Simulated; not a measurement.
Two structures of CH₄Cl₂Ge, closed shell, reached by relaxing down either side of one saddle point (PBE0-D4/def2-TZVP). Energies are electronic, without zero-point energy. Computed with an electronic-structure code (basis: def2-TZVPP and def2-QZVPP); correlated methods freeze the cores. Filled d shells of the heavier atoms are correlated. The def2 sets are not built for correlating such inner shells, so the correlated values are less sure here. Extrapolation: Hartree–Fock as exp(−7.88 √X), correlation as X^−2.97. First:

```xyz
8
angstrom
Ge 0.9532 -1.8637 0.4665
Cl -1.0082 -2.4328 1.2445
Cl 0.6587 -2.3054 -1.6535
H -0.8792 0.7709 0.5509
C -0.1191 1.3145 -0.0108
H 0.0281 0.8471 -0.9849
H 0.8200 1.3280 0.5447
H -0.4536 2.3414 -0.1575
```

Second:

```
8
angstrom
Ge 1.0458 -0.8776 0.1024
Cl -1.3235 -1.1828 1.7391
Cl -0.3507 -1.6479 -1.4954
H -1.6176 -1.5495 0.5314
C 0.6058 1.0406 -0.1650
H 1.1402 1.3659 -1.0656
H 0.9589 1.6392 0.6782
H -0.4590 1.2122 -0.3252
```

(1) Which bonds change from the first to the second?

(2) Give the saddle point's structure and its height above each. (To be estimated.)

The search had been set up for a insertion of a divalent centre (a silylene, a carbene or their kin) (forming Ge1–H4, Ge1–C5, breaking H4–C5); from that guess it ended on this step instead.

No T1 diagnostic of these runs exceeds 0.012.

## Answers

(1) GeCl₂ + CH₄ → CH₃ClGe ([CH3][Ge][Cl]) + HCl; bonds formed: Ge1–C5, Cl2–H4; bonds broken: Ge1–Cl2, H4–C5.

(2) By the calculation: 1.931 eV above the first and 0.607 eV above the second (CCSD(T) at an estimated basis limit (MP2 extrapolated from triple and quadruple zeta, plus CCSD(T) − MP2 in triple zeta)).
```json
{"atom": "Ge1", "x (Å)": "0.9919", "y (Å)": "-1.1429", "z (Å)": "0.1262"}
{"atom": "Cl2", "x (Å)": "-1.2204", "y (Å)": "-1.3762", "z (Å)": "1.3998"}
{"atom": "Cl3", "x (Å)": "0.1998", "y (Å)": "-1.7753", "z (Å)": "-1.8320"}
{"atom": "H4", "x (Å)": "-0.6898", "y (Å)": "-0.2138", "z (Å)": "0.6763"}
{"atom": "C5", "x (Å)": "0.1957", "y (Å)": "0.8416", "z (Å)": "-0.0081"}
{"atom": "H6", "x (Å)": "0.8389", "y (Å)": "1.0848", "z (Å)": "-0.8613"}
{"atom": "H7", "x (Å)": "0.4931", "y (Å)": "1.4534", "z (Å)": "0.8447"}
{"atom": "H8", "x (Å)": "-0.8092", "y (Å)": "1.1284", "z (Å)": "-0.3458"}
```

Labels in which every atom is bracketed show which atoms are joined, not bond orders.

For scale, one of the runs: CCSD(T)/def2-TZVPP, 219 basis functions, launched by `dft run in.yaml --threads 4 --pin off --events-out ev --progress --plain --max-ram 9574MiB`. Time: 100 s of wall clock on 4 CPU threads of an Arm Neoverse V1; the host was shared. Peak host memory: 3.2 GiB.
